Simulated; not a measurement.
The gradient vanishes at this geometry of TiH3(CH3) (point group C3v).

```xyz
8

Ti     0.0000     0.9411     0.2030
H      1.4231     1.2655     1.1134
H      0.0000     1.7847    -1.2961
H     -1.4231     1.2655     1.1134
C      0.0000    -1.0494    -0.2263
H      0.0000    -1.6223     0.7165
H     -0.9028    -1.2924    -0.8120
H      0.9028    -1.2924    -0.8120
```
Charge 0, spin multiplicity 1.

Q: Is this stationary point a minimum or a saddle point for PBE/def2-TZVP, restricted as run? Give the evidence from the Hessian.

A: First-order saddle, 117i cm⁻¹. Vibrational wavenumbers (cm⁻¹): 117i, 303, 303, 438, 438, 462, 588, 588, 599, 1077, 1340, 1340, 1658, 1658, 1690, 2934, 3036, 3036. The lowest imaginary mode is the torsion about the Ti–C bond: it moves mainly the methyl hydrogens H6, H7, H8 and, less, the hydrides H2, H3, H4. Stepping along it and relaxing lowers the energy by 0.029 eV: the bonds are kept, in a shape that is tetrahedral (that point against this one: another conformation, H–C–Ti–H torsions 0/120° against 60°), and the point group is then C3v (minimum).
